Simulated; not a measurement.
Q: The mean radii <r> (bohr) of the occupied orbitals of an atom or ion are listed with their occupations. All-electron calculation, Dirac Kohn-Sham, PBE, spin-unpolarised, spherical densities, finite nucleus; Fermi nuclear charge, rms radius of each element as measured or else 0.836 A^(1/3) + 0.57 fm. Program: a radial shooting solver on a logarithmic mesh with Libxc functionals.

orbital  occ.      <r>
1s1/2       2  0.01281
2s1/2       2  0.05290
2p1/2       2  0.04254
2p3/2       4  0.05333
3s1/2       2   0.1380
3p1/2       2   0.1292
3p3/2       4   0.1485
3d3/2       4   0.1277
3d5/2       6   0.1334
4s1/2       2   0.2983
4p1/2       2   0.2957
4p3/2       4   0.3330
4d3/2       4   0.3277
4d5/2       6   0.3386
4f5/2       6   0.3230
4f7/2       8   0.3283
5s1/2       2   0.6049
5p1/2       2   0.6226
5p3/2       4   0.6921
5d3/2       4   0.7421
5d5/2       6   0.7623

Name the element and its charge. Open shells, if any, fill j = l - 1/2 first.

A: Z = 96, curium, charge +18: Cm18+ in [Xe] 4f14 5d10. The 1s radius gives Z: for a bare nucleus <r> = (2 gamma + 1)/(2Z) with gamma = sqrt(1 - (Z/c)^2), 0.01264 bohr for Z = 96, and screening makes it slightly larger (0.01281 here). The occupations add up to 78, and the charge is Z minus that.

Time and hardware: the run behind this took 0.15 s on one thread (processor not recorded).
